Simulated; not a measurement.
## Nudged elastic band run: H9HfNO3SSi

The input (input.yaml):

```yaml
crystal:
  periodic: [false, false, false]
  atoms:
    - { symbol: Hf, position_ang: [-0.177411, -0.145466, -0.036232] }
    - { symbol: O, position_ang: [-0.487756, -0.011557, 1.951246] }
    - { symbol: Si, position_ang: [-1.195846, -0.580408, 3.353173] }
    - { symbol: H, position_ang: [-2.319663, -1.53925, 3.052221] }
    - { symbol: H, position_ang: [-0.178676, -1.294295, 4.207637] }
    - { symbol: H, position_ang: [-1.753515, 0.572768, 4.149167] }
    - { symbol: O, position_ang: [1.677295, -0.631915, -0.391069] }
    - { symbol: H, position_ang: [2.583163, -0.547793, -0.713731] }
    - { symbol: O, position_ang: [-1.119974, 1.278709, -0.971315] }
    - { symbol: H, position_ang: [-1.23818, 2.176741, -1.307033] }
    - { symbol: "N", position_ang: [-1.202847, -1.803349, -0.640787] }
    - { symbol: H, position_ang: [-2.175687, -1.810668, -0.966267] }
    - { symbol: H, position_ang: [-0.837158, -2.760786, -0.679622] }
    - { symbol: S, position_ang: [1.382655, 2.607735, 1.286185] }
    - { symbol: H, position_ang: [2.517379, 1.892782, 1.51991] }
    - { symbol: H, position_ang: [0.639621, 1.75495, 2.063516] }
basis:
  gaussian: { orbitals: def2-SVP }
hamiltonian:
  xc: pbe
neb:
  order_check: false
  images: 7
  f_tol: 0.05
  max_iterations: 60
  final_atoms:
    - { symbol: Hf, position_ang: [0.23140784, 0.14258897, 0.0744828] }
    - { symbol: O, position_ang: [-0.37197169, -0.37313177, 2.29541863] }
    - { symbol: Si, position_ang: [-1.78573195, 0.19107658, 3.10958288] }
    - { symbol: H, position_ang: [-2.96185452, -0.4553478, 2.45553489] }
    - { symbol: H, position_ang: [-1.66041988, -0.30279212, 4.52619913] }
    - { symbol: H, position_ang: [-1.87945481, 1.68556217, 3.12973932] }
    - { symbol: O, position_ang: [0.79550164, 0.730982, -1.67719083] }
    - { symbol: H, position_ang: [1.19369593, 1.17407188, -2.43676134] }
    - { symbol: O, position_ang: [-1.52792208, 1.0412467, 0.34218877] }
    - { symbol: H, position_ang: [-2.14078237, 1.48784126, -0.26331801] }
    - { symbol: "N", position_ang: [0.20069538, -1.88043217, -0.2426836] }
    - { symbol: H, position_ang: [-0.21373987, -2.57204965, 0.39190977] }
    - { symbol: H, position_ang: [0.46163556, -2.34988579, -1.116497] }
    - { symbol: S, position_ang: [2.22552851, 0.90111979, 1.52747358] }
    - { symbol: H, position_ang: [3.03361715, -0.0911668, 1.05777928] }
    - { symbol: H, position_ang: [0.51319516, -0.17148526, 2.70314072] }
  initial_path:
    images:
      - { positions_ang: [[-0.177411, -0.145466, -0.036232], [-0.487756, -0.011557, 1.951246], [-1.195846, -0.580408, 3.353173], [-2.319663, -1.53925, 3.052221], [-0.178676, -1.294295, 4.207637], [-1.753515, 0.572768, 4.149167], [1.677295, -0.631915, -0.391069], [2.583163, -0.547793, -0.713731], [-1.119974, 1.278709, -0.971315], [-1.23818, 2.176741, -1.307033], [-1.202847, -1.803349, -0.640787], [-2.175687, -1.810668, -0.966267], [-0.837158, -2.760786, -0.679622], [1.382655, 2.607735, 1.286185], [2.517379, 1.892782, 1.51991], [0.639621, 1.75495, 2.063516]] }
      - { positions_ang: [[-0.1356045, -0.10978279, -0.0278187], [-0.36231753, -0.00697631, 2.06775493], [-1.21914174, -0.53591562, 3.36377109], [-2.29396603, -1.46529836, 2.95038952], [-0.33642949, -1.25374668, 4.29717946], [-1.80877702, 0.63261352, 4.06871857], [1.74167291, -0.47295957, -0.47114723], [2.50102637, -0.64762432, -0.74218613], [-1.09002196, 1.37877198, -0.90064287], [-1.41838894, 1.99325744, -1.20540725], [-1.16455283, -1.80600439, -0.66084608], [-2.02549111, -1.96554229, -0.7339294], [-0.88370835, -2.58734901, -0.94722955], [1.4076222, 2.52130308, 1.18273015], [2.53035127, 1.87842144, 1.55116377], [0.67112676, 1.60502989, 2.08449873]] }
      - { positions_ang: [[-0.09379801, -0.07409957, -0.01940541], [-0.23687906, -0.00239562, 2.18426385], [-1.24243748, -0.49142324, 3.37436917], [-2.26826906, -1.39134671, 2.84855804], [-0.49418298, -1.21319837, 4.38672192], [-1.86403903, 0.69245905, 3.98827014], [1.80605082, -0.31400413, -0.55122546], [2.41888973, -0.74745564, -0.77064126], [-1.06006992, 1.47883496, -0.82997073], [-1.59859789, 1.80977388, -1.10378151], [-1.12625865, -1.80865979, -0.68090516], [-1.87529523, -2.12041659, -0.5015918], [-0.9302587, -2.41391203, -1.21483711], [1.4325894, 2.43487115, 1.07927529], [2.54332354, 1.86406088, 1.58241754], [0.70263252, 1.45510977, 2.10548147]] }
      - { positions_ang: [[-0.05199151, -0.03841636, -0.01099211], [-0.11144058, 0.00218507, 2.30077278], [-1.26573321, -0.44693087, 3.38496726], [-2.2425721, -1.31739507, 2.74672655], [-0.65193647, -1.17265005, 4.47626438], [-1.91930105, 0.75230457, 3.90782171], [1.87042874, -0.1550487, -0.63130368], [2.3367531, -0.84728696, -0.79909639], [-1.03011788, 1.57889793, -0.7592986], [-1.77880683, 1.62629033, -1.00215576], [-1.08796448, -1.81131518, -0.70096423], [-1.72509934, -2.27529088, -0.2692542], [-0.97680905, -2.24047504, -1.48244466], [1.45755659, 2.34843923, 0.97582044], [2.55629581, 1.84970032, 1.61367131], [0.73413828, 1.30518966, 2.1264642]] }
      - { positions_ang: [[-0.01018502, -0.00273314, -0.00257882], [0.01399789, 0.00676575, 2.41728171], [-1.28902895, -0.40243849, 3.39556535], [-2.21687513, -1.24344342, 2.64489507], [-0.80968997, -1.13210174, 4.56580684], [-1.97456306, 0.8121501, 3.82737327], [1.93480665, 0.00390673, -0.71138191], [2.25461646, -0.94711827, -0.82755152], [-1.00016584, 1.67896091, -0.68862647], [-1.95901577, 1.44280677, -0.90053001], [-1.0496703, -1.81397057, -0.72102331], [-1.57490346, -2.43016517, -0.0369166], [-1.0233594, -2.06703806, -1.75005221], [1.48252379, 2.2620073, 0.87236559], [2.56926807, 1.83533976, 1.64492509], [0.76564404, 1.15526954, 2.14744694]] }
      - { positions_ang: [[0.0502132, 0.03359739, 0.01668659], [-0.08249451, -0.08820863, 2.38681594], [-1.4132047, -0.25405972, 3.32406973], [-2.40311998, -1.04641952, 2.59755503], [-1.02237244, -0.92477433, 4.55590491], [-1.950786, 1.03050312, 3.65296478], [1.6499804, 0.18567555, -0.95283414], [1.98938633, -0.41682073, -1.22985397], [-1.1321049, 1.51953236, -0.43092266], [-2.00445742, 1.45406539, -0.74122701], [-0.73707888, -1.83058597, -0.60143838], [-1.23461256, -2.46563629, 0.07029], [-0.65211066, -2.13774999, -1.59166341], [1.66827497, 1.92178542, 1.03614258], [2.68535534, 1.35371312, 1.49813863], [0.70253182, 0.82358084, 2.28637038]] }
      - { positions_ang: [[0.11061141, 0.06992791, 0.03595199], [-0.1789869, -0.18318301, 2.35635017], [-1.53738045, -0.10568095, 3.25257411], [-2.58936482, -0.84939561, 2.55021498], [-1.23505492, -0.71744693, 4.54600298], [-1.92700894, 1.24885613, 3.47855629], [1.36515414, 0.36744437, -1.19428637], [1.7241562, 0.11347681, -1.63215643], [-1.26404396, 1.36010381, -0.17321885], [-2.04989907, 1.46532401, -0.58192401], [-0.42448746, -1.84720137, -0.48185346], [-0.89432166, -2.50110741, 0.17749659], [-0.28086192, -2.20846192, -1.4332746], [1.85402615, 1.58156355, 1.19991958], [2.80144261, 0.87208648, 1.35135218], [0.6394196, 0.49189214, 2.42529383]] }
      - { positions_ang: [[0.17100963, 0.10625844, 0.0552174], [-0.2754793, -0.27815739, 2.3258844], [-1.6615562, 0.04269781, 3.1810785], [-2.77560967, -0.65237171, 2.50287494], [-1.4477374, -0.51011952, 4.53610106], [-1.90323188, 1.46720915, 3.3041478], [1.08032789, 0.54921318, -1.4357386], [1.45892606, 0.64377435, -2.03445888], [-1.39598302, 1.20067526, 0.08448496], [-2.09534072, 1.47658264, -0.42262101], [-0.11189604, -1.86381677, -0.36226853], [-0.55403076, -2.53657853, 0.28470318], [0.09038682, -2.27917385, -1.2748858], [2.03977733, 1.24134167, 1.36369658], [2.91752988, 0.39045984, 1.20456573], [0.57630738, 0.16020344, 2.56421728]] }
      - { positions_ang: [[0.23140784, 0.14258897, 0.0744828], [-0.37197169, -0.37313177, 2.29541863], [-1.78573195, 0.19107658, 3.10958288], [-2.96185452, -0.4553478, 2.45553489], [-1.66041988, -0.30279212, 4.52619913], [-1.87945481, 1.68556217, 3.12973932], [0.79550164, 0.730982, -1.67719083], [1.19369593, 1.17407188, -2.43676134], [-1.52792208, 1.0412467, 0.34218877], [-2.14078237, 1.48784126, -0.26331801], [0.20069538, -1.88043217, -0.2426836], [-0.21373987, -2.57204965, 0.39190977], [0.46163556, -2.34988579, -1.116497], [2.22552851, 0.90111979, 1.52747358], [3.03361715, -0.0911668, 1.05777928], [0.51319516, -0.17148526, 2.70314072]] }
```

Run as:

```bash
$ dft run input.yaml --threads 4 --pin off --max-ram 5120MiB --backend cpu --events-out ev --progress --plain --runs-dir out
```

Output, in part (warnings, iteration lines):

```
NEB end point (image 0): max|allowed force component| = 8.471e-3 eV/Å (the criterion of neb.relax_end_points is 1.000e-2)
NEB end point (image 8): max|allowed force component| = 1.931e-2 eV/Å (the criterion of neb.relax_end_points is 1.000e-2)
NEB iter   1: max|band force component| = 5.067e1 eV/Å  barrier→ = 10.3549 eV  barrier← = 10.2916 eV  Δτ_max = 0.2000 Å  (304 SCF iters)
NEB iter   2: max|band force component| = 6.325e0 eV/Å  barrier→ = 1.7470 eV  barrier← = 1.6837 eV  Δτ_max = 0.2000 Å  (257 SCF iters)
NEB iter   3: max|band force component| = 3.773e0 eV/Å  barrier→ = 0.9067 eV  barrier← = 0.8434 eV  Δτ_max = 0.2000 Å  (252 SCF iters)
NEB iter   4: max|band force component| = 2.050e0 eV/Å  barrier→ = 0.7440 eV  barrier← = 0.6807 eV  Δτ_max = 0.2000 Å  (253 SCF iters)
NEB iter   5: max|band force component| = 9.539e-1 eV/Å  barrier→ = 0.5945 eV  barrier← = 0.5312 eV  Δτ_max = 0.2000 Å  (244 SCF iters)
NEB iter   6: max|band force component| = 7.169e-1 eV/Å  barrier→ = 0.5426 eV  barrier← = 0.4793 eV  Δτ_max = 0.1660 Å  (244 SCF iters)
NEB iter   7: max|band force component| = 7.426e-1 eV/Å  barrier→ = 0.4896 eV  barrier← = 0.4263 eV  Δτ_max = 0.0854 Å  (233 SCF iters)
NEB iter   8: max|band force component| = 6.183e-1 eV/Å  barrier→ = 0.4361 eV  barrier← = 0.3729 eV  Δτ_max = 0.0858 Å  (223 SCF iters)
NEB iter   9: max|band force component| = 2.232e-1 eV/Å  barrier→ = 0.3955 eV  barrier← = 0.3322 eV  CI = image 4  Δτ_max = 0.1710 Å  (218 SCF iters)
NEB iter  10: max|band force component| = 8.478e-1 eV/Å  barrier→ = 0.4096 eV  barrier← = 0.3463 eV  CI = image 4  Δτ_max = 0.0849 Å  (229 SCF iters)
NEB iter  11: max|band force component| = 2.140e-1 eV/Å  barrier→ = 0.4015 eV  barrier← = 0.3382 eV  CI = image 4  Δτ_max = 0.1689 Å  (217 SCF iters)
NEB iter  12: max|band force component| = 2.275e-1 eV/Å  barrier→ = 0.3768 eV  barrier← = 0.3135 eV  CI = image 4  Δτ_max = 0.0849 Å  (219 SCF iters)
NEB iter  13: max|band force component| = 2.019e-1 eV/Å  barrier→ = 0.3651 eV  barrier← = 0.3019 eV  CI = image 4  Δτ_max = 0.0849 Å  (218 SCF iters)
NEB iter  14: max|band force component| = 1.643e-1 eV/Å  barrier→ = 0.3556 eV  barrier← = 0.2923 eV  CI = image 4  Δτ_max = 0.0854 Å  (219 SCF iters)
NEB iter  15: max|band force component| = 1.595e-1 eV/Å  barrier→ = 0.3481 eV  barrier← = 0.2848 eV  CI = image 4  Δτ_max = 0.0849 Å  (223 SCF iters)
NEB iter  16: max|band force component| = 1.543e-1 eV/Å  barrier→ = 0.3418 eV  barrier← = 0.2785 eV  CI = image 4  Δτ_max = 0.0849 Å  (218 SCF iters)
NEB iter  17: max|band force component| = 8.456e-2 eV/Å  barrier→ = 0.3361 eV  barrier← = 0.2729 eV  CI = image 4  Δτ_max = 0.0849 Å  (220 SCF iters)
NEB iter  18: max|band force component| = 9.210e-2 eV/Å  barrier→ = 0.3317 eV  barrier← = 0.2684 eV  CI = image 4  Δτ_max = 0.0428 Å  (220 SCF iters)
NEB iter  19: max|band force component| = 9.766e-2 eV/Å  barrier→ = 0.3296 eV  barrier← = 0.2663 eV  CI = image 4  Δτ_max = 0.0213 Å  (222 SCF iters)
NEB iter  20: max|band force component| = 7.592e-2 eV/Å  barrier→ = 0.3284 eV  barrier← = 0.2651 eV  CI = image 4  Δτ_max = 0.0213 Å  (226 SCF iters)
NEB iter  21: max|band force component| = 7.897e-2 eV/Å  barrier→ = 0.3271 eV  barrier← = 0.2638 eV  CI = image 4  Δτ_max = 0.0107 Å  (228 SCF iters)
NEB iter  22: max|band force component| = 7.734e-2 eV/Å  barrier→ = 0.3263 eV  barrier← = 0.2631 eV  CI = image 4  Δτ_max = 0.0107 Å  (230 SCF iters)
NEB iter  23: max|band force component| = 7.687e-2 eV/Å  barrier→ = 0.3256 eV  barrier← = 0.2623 eV  CI = image 4  Δτ_max = 0.0106 Å  (227 SCF iters)
NEB iter  24: max|band force component| = 7.674e-2 eV/Å  barrier→ = 0.3249 eV  barrier← = 0.2616 eV  CI = image 4  Δτ_max = 0.0213 Å  (228 SCF iters)
NEB iter  25: max|band force component| = 7.655e-2 eV/Å  barrier→ = 0.3234 eV  barrier← = 0.2601 eV  CI = image 4  Δτ_max = 0.0427 Å  (227 SCF iters)
NEB iter  26: max|band force component| = 7.976e-2 eV/Å  barrier→ = 0.3206 eV  barrier← = 0.2573 eV  CI = image 4  Δτ_max = 0.0213 Å  (224 SCF iters)
NEB iter  27: max|band force component| = 9.365e-2 eV/Å  barrier→ = 0.3192 eV  barrier← = 0.2559 eV  CI = image 4  Δτ_max = 0.0106 Å  (226 SCF iters)
NEB iter  28: max|band force component| = 7.700e-2 eV/Å  barrier→ = 0.3186 eV  barrier← = 0.2553 eV  CI = image 4  Δτ_max = 0.0106 Å  (230 SCF iters)
NEB iter  29: max|band force component| = 7.702e-2 eV/Å  barrier→ = 0.3180 eV  barrier← = 0.2547 eV  CI = image 4  Δτ_max = 0.0106 Å  (229 SCF iters)
NEB iter  30: max|band force component| = 7.715e-2 eV/Å  barrier→ = 0.3173 eV  barrier← = 0.2541 eV  CI = image 4  Δτ_max = 0.0213 Å  (229 SCF iters)
NEB iter  31: max|band force component| = 7.729e-2 eV/Å  barrier→ = 0.3161 eV  barrier← = 0.2528 eV  CI = image 4  Δτ_max = 0.0426 Å  (227 SCF iters)
NEB iter  32: max|band force component| = 7.770e-2 eV/Å  barrier→ = 0.3137 eV  barrier← = 0.2505 eV  CI = image 4  Δτ_max = 0.0425 Å  (225 SCF iters)
NEB iter  33: max|band force component| = 8.490e-2 eV/Å  barrier→ = 0.3115 eV  barrier← = 0.2482 eV  CI = image 4  Δτ_max = 0.0213 Å  (225 SCF iters)
NEB iter  34: max|band force component| = 7.776e-2 eV/Å  barrier→ = 0.3104 eV  barrier← = 0.2471 eV  CI = image 4  Δτ_max = 0.0212 Å  (227 SCF iters)
NEB iter  35: max|band force component| = 7.799e-2 eV/Å  barrier→ = 0.3094 eV  barrier← = 0.2461 eV  CI = image 4  Δτ_max = 0.0212 Å  (226 SCF iters)
NEB iter  36: max|band force component| = 7.816e-2 eV/Å  barrier→ = 0.3084 eV  barrier← = 0.2451 eV  CI = image 4  Δτ_max = 0.0212 Å  (227 SCF iters)
NEB iter  37: max|band force component| = 7.825e-2 eV/Å  barrier→ = 0.3074 eV  barrier← = 0.2441 eV  CI = image 4  Δτ_max = 0.0425 Å  (225 SCF iters)
NEB iter  38: max|band force component| = 7.795e-2 eV/Å  barrier→ = 0.3055 eV  barrier← = 0.2423 eV  CI = image 4  Δτ_max = 0.0425 Å  (223 SCF iters)
NEB iter  39: max|band force component| = 7.636e-2 eV/Å  barrier→ = 0.3038 eV  barrier← = 0.2405 eV  CI = image 4  Δτ_max = 0.0425 Å  (224 SCF iters)
NEB iter  40: max|band force component| = 7.282e-2 eV/Å  barrier→ = 0.3022 eV  barrier← = 0.2389 eV  CI = image 4  Δτ_max = 0.0425 Å  (222 SCF iters)
NEB iter  41: max|band force component| = 6.702e-2 eV/Å  barrier→ = 0.3007 eV  barrier← = 0.2374 eV  CI = image 4  Δτ_max = 0.0425 Å  (222 SCF iters)
NEB iter  42: max|band force component| = 6.371e-2 eV/Å  barrier→ = 0.2994 eV  barrier← = 0.2361 eV  CI = image 4  Δτ_max = 0.0425 Å  (221 SCF iters)
NEB iter  43: max|band force component| = 6.494e-2 eV/Å  barrier→ = 0.2982 eV  barrier← = 0.2350 eV  CI = image 4  Δτ_max = 0.0425 Å  (225 SCF iters)
NEB iter  44: max|band force component| = 5.989e-2 eV/Å  barrier→ = 0.2972 eV  barrier← = 0.2339 eV  CI = image 4  Δτ_max = 0.0425 Å  (222 SCF iters)
NEB iter  45: max|band force component| = 5.292e-2 eV/Å  barrier→ = 0.2962 eV  barrier← = 0.2329 eV  CI = image 4  Δτ_max = 0.0425 Å  (222 SCF iters)
NEB iter  46: max|band force component| = 5.584e-2 eV/Å  barrier→ = 0.2952 eV  barrier← = 0.2320 eV  CI = image 4  Δτ_max = 0.0425 Å  (222 SCF iters)
NEB iter  47: max|band force component| = 6.335e-2 eV/Å  barrier→ = 0.2943 eV  barrier← = 0.2310 eV  CI = image 4  Δτ_max = 0.0425 Å  (220 SCF iters)
NEB iter  48: max|band force component| = 6.515e-2 eV/Å  barrier→ = 0.2935 eV  barrier← = 0.2302 eV  CI = image 4  Δτ_max = 0.0425 Å  (220 SCF iters)
NEB iter  49: max|band force component| = 5.641e-2 eV/Å  barrier→ = 0.2927 eV  barrier← = 0.2294 eV  CI = image 4  Δτ_max = 0.0425 Å  (219 SCF iters)
NEB iter  50: max|band force component| = 6.050e-2 eV/Å  barrier→ = 0.2921 eV  barrier← = 0.2288 eV  CI = image 4  Δτ_max = 0.0425 Å  (222 SCF iters)
NEB iter  51: max|band force component| = 6.296e-2 eV/Å  barrier→ = 0.2917 eV  barrier← = 0.2284 eV  CI = image 4  Δτ_max = 0.0850 Å  (223 SCF iters)
NEB iter  52: max|band force component| = 6.707e-2 eV/Å  barrier→ = 0.2914 eV  barrier← = 0.2281 eV  CI = image 4  Δτ_max = 0.0850 Å  (220 SCF iters)
NEB iter  53: max|band force component| = 6.941e-2 eV/Å  barrier→ = 0.2912 eV  barrier← = 0.2279 eV  CI = image 4  Δτ_max = 0.0849 Å  (222 SCF iters)
NEB iter  54: max|band force component| = 7.654e-2 eV/Å  barrier→ = 0.2910 eV  barrier← = 0.2277 eV  CI = image 4  Δτ_max = 0.0426 Å  (222 SCF iters)
NEB iter  55: max|band force component| = 7.900e-2 eV/Å  barrier→ = 0.2908 eV  barrier← = 0.2275 eV  CI = image 4  Δτ_max = 0.0425 Å  (223 SCF iters)
NEB iter  56: max|band force component| = 8.262e-2 eV/Å  barrier→ = 0.2907 eV  barrier← = 0.2274 eV  CI = image 4  Δτ_max = 0.0425 Å  (223 SCF iters)
NEB iter  57: max|band force component| = 8.626e-2 eV/Å  barrier→ = 0.2905 eV  barrier← = 0.2273 eV  CI = image 4  Δτ_max = 0.0425 Å  (225 SCF iters)
NEB iter  58: max|band force component| = 8.863e-2 eV/Å  barrier→ = 0.2905 eV  barrier← = 0.2272 eV  CI = image 4  Δτ_max = 0.0425 Å  (216 SCF iters)
NEB iter  59: max|band force component| = 8.931e-2 eV/Å  barrier→ = 0.2904 eV  barrier← = 0.2271 eV  CI = image 4  Δτ_max = 0.0425 Å  (228 SCF iters)
NEB iter  60: max|band force component| = 8.774e-2 eV/Å  barrier→ = 0.2904 eV  barrier← = 0.2271 eV  CI = image 4  Δτ_max = 0.0851 Å  (217 SCF iters)
Error: NEB band did not converge after 60 iterations: max|band force component| = 8.77e-2 eV/Å (threshold 5.0e-2); raise `neb.max_iterations` in a new run, which can start from the last band evaluated (`neb.initial_path`, with `crystal.atoms` and `neb.final_atoms` set to its first and last images), …
```

It did not converge within its limit. The band didn't meet its force threshold, so its energies are provisional: the largest band force was still 0.09 eV/Å, and over the last iterations the top stayed at 0.29 eV. Neighbouring images lie up to 2.7 Å apart, so the band is torn or far too coarse. The orbitals stay closed-shell, which can raise the energy where a bond breaks towards radicals; this wasn't checked here.

Final band (atoms are numbered from 1 in the order of the input):

```csv
image,path coordinate (Å),energy (kJ/mol),S14–H16 (Å),Hf1–S14 (Å),O2–H16 (Å)
0,0.00,0.0,1.37,3.43,2.10
1,2.71,1.8,1.36,3.14,3.13
2,5.41,17.8,1.36,3.32,3.35
3,8.12,6.6,1.37,4.17,2.18
4,10.82,28.0,1.58,2.84,1.30
5,11.39,15.0,2.00,2.69,1.04
6,11.96,10.0,2.14,2.63,1.01
7,12.54,7.1,2.23,2.60,1.00
8,13.11,6.1,2.34,2.58,1.00
```

Run time: 23 min on 4 threads of Arm Neoverse V1, with other jobs on the host, peak memory 0.28 GiB.
